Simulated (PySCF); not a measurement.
## Simulated characterisation data

Method: NMR shieldings at PBE0/pcSseg-1/GIAO, GFN2-xTB structure, in PySCF 2.14 (one computed conformer, non-relativistic, equivalent nuclei averaged, no solvent model).

Referencing at the same level of theory: TMS for $^{1}$H (σ = 31.72 ppm) and $^{13}$C (σ = 186.93 ppm). Where no couplings were computed, multiplicities follow the n + 1 count of equivalent neighbours, and m marks all less simple cases (inequivalent or close neighbours, rings, F or P nearby). Shifts are as computed. Against solution values, carbons near 30 ppm lie about +3 ppm off and those near 130 ppm about +5 ppm. Of 1211 compounds with measured shifts, 218 miss one by over three times the rms of a fit or turn the order of signals round; such compounds aren't used in these exercises.

Compound 1 (C₈H₇N). $^{1}$H NMR (600 MHz, computed): δ 7.75 (m, 2H), 7.68 (m, 1H), 7.62 (m, 2H), 3.44 (s, 2H). $^{13}$C{$^{1}$H} NMR (computed): δ 138.2 (C), 135.3 (CH), 134.8 (CH), 133.9 (CH), 122.4 (C), 25.5 (CH2). Structure: Benzyl Cyanide.

Compound 2 (C₈H₇N). $^{1}$H NMR (600 MHz, computed): δ 7.45 (d, 1H), 6.87 (m, 1H), 6.74 (m, 1H), 1.94 (m, 2H), 1.79 (m, 2H). $^{13}$C{$^{1}$H} NMR (computed): δ 155.7 (CH), 151.4 (CH), 136.1 (CH), 127.2 (C), 120.1 (C), 45.6 (C), 18.5 (CH2). Structure: `InChI=1S/C8H7N/c9-6-7-2-1-3-8(7)4-5-8/h1-3H,4-5H2`.

Time and hardware: of two timed runs behind this (PBE0/pcSseg-1 NMR shielding; inputs of 16 atoms), the shorter took 22 s of wall time and the longer 28 s, on one thread (processor not recorded).
